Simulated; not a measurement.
`BS[SiH2]BC` and `BS[SiH2][SiH2]C` differ in one atom or group.

PBE0-D4/def2-TZVP geometries, multiplicity 1. Each molecule was computed in one conformer, which needn't be the lowest.

| property | `BS[SiH2]BC` |
| --- | --- |
| HOMO–LUMO gap (B3LYP/def2-TZVPP) / eV | 5.16 |
| LUMO energy (ωB97M-V/def2-TZVPP) / eV | -0.12 |
| LUMO energy (PBE/def2-TZVPP) / eV | -3.01 |
| HOMO–LUMO gap (PBE/def2-TZVPP) / eV | 3.47 |
| HOMO–LUMO gap (ωB97M-V/def2-TZVPP) / eV | 9.53 |
| HOMO–LUMO gap (PBE0/def2-TZVPP) / eV | 5.53 |

Problem. What does the change do to each property? (Best estimate.)

Solution. The program gave:
```csv
property,`BS[SiH2][SiH2]C`,shift
HOMO–LUMO gap (B3LYP/def2-TZVPP) / eV,5.79,0.63
LUMO energy (ωB97M-V/def2-TZVPP) / eV,0.42,0.54
LUMO energy (PBE/def2-TZVPP) / eV,-2.42,0.59
HOMO–LUMO gap (PBE/def2-TZVPP) / eV,4.19,0.72
HOMO–LUMO gap (ωB97M-V/def2-TZVPP) / eV,10.09,0.56
HOMO–LUMO gap (PBE0/def2-TZVPP) / eV,6.17,0.64
```

With PBE0 the HOMO falls by 0.08 eV and the LUMO rises by 0.56 eV, so the gap widens by about 0.64 eV. PBE moves the HOMO by -0.13 eV and ωB97M-V by -0.01 eV.

B3LYP here is the variant with VWN-RPA as its local correlation; programs differ in this.

Positive LUMOs are unbound, so they and the gaps depend on the basis.

Wall-clock times of runs on species here (13 to 14 atoms): PBE0-D4/def2-TZVPP single point (2 runs), 2.1 to 6.5 s each; wB97M-V/def2-TZVPP single point (2 runs), 7 to 24 s each; PBE0-D4/def2-TZVP relaxation (2 runs), 22 s to 2 min each. They ran on 4 threads of AMD EPYC 9R45 or Arm Neoverse N1. The hosts were shared, so the times are rough. The program was a development build.
